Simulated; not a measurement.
Hg(OMe)2 (C2H6HgO2), relaxed as a singlet with RKS PBE-D4/def2-SVP, starting from the GFN1-xTB geometry. Force threshold 0.02 eV/Å.

In the def2 sets Hg takes a core potential; there is no spin–orbit coupling.

Start:

```xyz
11

Hg    0.028   -0.066    0.044
O    -1.768   -0.410    0.013
C    -2.925   -1.178    0.180
H    -2.955   -1.668    1.166
H    -3.001   -1.962   -0.591
H    -3.809   -0.528    0.095
O     1.562    0.885   -0.245
C     2.930    1.167   -0.176
H     3.536    0.260   -0.026
H     3.145    1.859    0.653
H     3.258    1.642   -1.113
```

```
step  energy (eV)  largest force component (eV/Å)  SCF passes
   1  -10428.6135                           3.347          20
   2  -10429.2645                           1.307          26
   3  -10429.6088                           0.868          26
   4  -10429.7664                           0.451          20
   5  -10429.8932                           0.219          27
   6  -10429.9665                           0.289          27
   7  -10429.9913                           0.268          27
   8  -10430.0093                           0.122          22
   9  -10430.0138                           0.046          21
  10  -10430.0145                           0.026          22
  11  -10430.0148                           0.013          22
  12  -10430.0149                           0.017          21
  13  -10430.0150                           0.020          21
  14  -10430.0151                           0.016          22
  15  -10430.0152                           0.017          20
```

Force components are those of the run's own axes.

End:

```xyz
11

Hg   -0.245    0.554   -0.398
O    -2.159    0.221    0.075
C    -2.592   -1.112    0.244
H    -2.099   -1.647    1.093
H    -2.478   -1.750   -0.666
H    -3.680   -1.070    0.477
O     1.578    1.096   -1.017
C     2.664    0.949   -0.128
H     2.877   -0.110    0.160
H     2.567    1.540    0.816
H     3.567    1.328   -0.657
```

By distances, no bond broke or formed. The bond that changes most is Hg1–O7, from 1.83 to 2.00 Å (atoms count from 1).

The force fell under the threshold at step 11, but the optimiser went on. No frequencies were taken in this run, so the end may be a saddle point.

It took 21 s on 4 threads of Intel Xeon Platinum 8259CL on a shared host.
